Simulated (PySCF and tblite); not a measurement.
The numbers below are computed, except where a source is named.
System: C6H4N2O2, numbered as in [CH3:1]/[C:2]([C:3](=[O:4])[C:5]#[N:6])=[C:7](/[OH:8])[C:9]#[N:10].

Motion: rotation about the C3–C2 bond (torsion O4–C3–C2–C1 from 180° to 359°, rising). GFN2-xTB gives an electronic barrier of 13.3 kcal/mol and a reaction energy of 7.1 kcal/mol.

Task: What does PBE0/pcSseg-1 + D3(BJ), IEF-PCM chloroform give on GFN2-xTB geometries?

Result: A barrier of 15.7 kcal/mol, 2.4 above the tight-binding barrier (from unrounded values), a reaction energy of 7.5 kcal/mol and, with GFN2-xTB thermal terms, ΔG‡(298 K) = 15.2 kcal/mol and k = 86 s⁻¹ (2 equivalent paths).

Programs: tblite and PySCF.

The calculation behind this (14 atoms in its input) took 83 s of wall time on one thread of Arm Neoverse V2, with a peak memory of 1 GiB. The host was shared, so the time is rough.
